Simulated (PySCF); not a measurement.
**La(III) with different ligands**

Computed with PySCF 2.14.0, PBE0, def2-SVP on the ligands, density fitting, scalar-relativistic core potentials, no spin-orbit coupling, vacuum. The metal has lcecp-1-SVP with ECP46. Each complex is relaxed within the symmetry of a template of the same shape. Distances are means of the shortest metal–ligand contacts, charges and spins Mulliken's; removal energies are rigid, with the ligand's formal charge and no counterpoise, so too large; for an anion taken off a cation in vacuum most of it is the attraction of opposite charges, and multiply charged cations can part far more cheaply with an electron moved from ligand to metal. lcecp potentials hold a fixed number of 4f electrons in the core, out of states, spins and gaps.

| complex | point group | M–first ligand (Å) | charge on M (e) | removal of one first-named ligand (eV) | strongest infrared band, degenerate modes summed (cm⁻¹) | unstable modes (below −25 cm⁻¹) |
| --- | --- | --- | --- | --- | --- | --- |
| [La(NH2)4]− | S4 | 2.389 | 0.74 | 4.98 | – | not given |
| [La(OCH3)4]− | C2v | 2.252 | 1.22 | 4.64 | – | not given |
| [La(SH)4]− | S4 | 2.793 | 0.65 | 4.46 | 269 | 0 |

A further member has point group Td, M–first ligand (Å) 2.552, charge on M (e) 1.35, removal of one first-named ligand (eV) 4.56, strongest infrared band, degenerate modes summed (cm⁻¹) 311, unstable modes (below −25 cm⁻¹) 0. Which complex is it?

[La(CN)4]−. This is one of several that fit.

Moved off a saddle point of the template and relaxed again: [La(NH2)4]−. One start shape was tried for each, so a minimum needn't be the lowest isomer.

Time and hardware: 14 timed runs behind this (inputs of 9 to 21 atoms) needed 2 s to 6.2 min of wall time each (median 48 s), on 2 to 4 threads of various AMD EPYC, Arm Neoverse and Intel Xeon processors. The hosts were shared, so the times are rough.
